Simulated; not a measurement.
The numbers below are computed, except where a source is named.
Neutral americium, configuration [Rn] 5f7 7s2.

Level of theory: non-relativistic Kohn-Sham, r2SCAN, spin-polarised, spherical densities, point nucleus; open shells are filled with parallel spins first (spin-orbit coupling, left out, can overturn this in heavy ions); meta-GGA in the generalised Kohn-Sham scheme; relativity is left out, which matters for an element this heavy (a radial shooting solver on a logarithmic mesh with Libxc functionals).

Energy parts (eV):
| part | energy |
|---|---|
| total | -753780.18 |
| kinetic | 753633.31 |
| electron-nucleus | -1788460.22 |
| Hartree | 293560.75 |
| exchange-correlation | -12514.03 |

Orbitals (lengths in bohr, moments of r in powers of bohr):
orbital  occ.  eigenvalue (eV)      <r^2>
1s up       1        -107483.2  0.0003384
1s down     1        -107483.2  0.0003384
2s up       1        -18792.88   0.005183
2s down     1        -18792.86   0.005183
2p up       3        -18195.21   0.003803
2p down     3        -18195.19   0.003803
3s up       1        -4793.806    0.03105
3s down     1        -4792.198    0.03105
3p up       3        -4500.107    0.02830
3p down     3        -4498.663    0.02829
3d up       5        -3952.073    0.02136
3d down     5        -3951.073    0.02136
4s up       1        -1233.112     0.1376
4s down     1        -1232.901     0.1376
4p up       3        -1095.261     0.1378
4p down     3        -1094.972     0.1378
4d up       5        -838.3836     0.1359
4d down     5        -837.8791     0.1358
4f up       7        -482.6949     0.1257
4f down     7        -481.6255     0.1256
5s up       1        -270.4860     0.5786
5s down     1        -265.5089     0.5735
5p up       3        -216.0290     0.6287
5p down     3        -210.7257     0.6228
5d up       5        -120.3820     0.7763
5d down     5        -114.4942     0.7705
5f up       7         -11.5042      1.696
6s up       1         -38.4118      2.923
6s down     1         -35.0036      3.115
6p up       3         -23.2421      3.738
6p down     3         -20.6977      4.036
7s up       1          -3.4389      25.32
7s down     1          -3.1155      28.86

The highest occupied level is 7s down at -3.116 eV. Summed over all electrons, <r^2> = 112.7 bohr^2, which gives a Langevin (diamagnetic) susceptibility term of -89.3 x 10^-6 cm^3/mol. The electron density at the nucleus is 6.195e+05 e/bohr^3. For comparison, the ionisation energy in NIST's Atomic Spectra Database is 5.974 eV (measured). In exact Kohn-Sham theory the highest level is minus the ionisation energy, but local and semilocal functionals leave it too shallow, through self-interaction and a potential that decays too fast; potentials with the right tail come closer. The density falls to 0.001 e/bohr^3 at r = 5.56 bohr.

Empty levels of this run are not shown, since the potential may be unsettled where no density lies.

Time and hardware: the run behind this took 0.79 s (wall time) on one thread (processor not recorded).
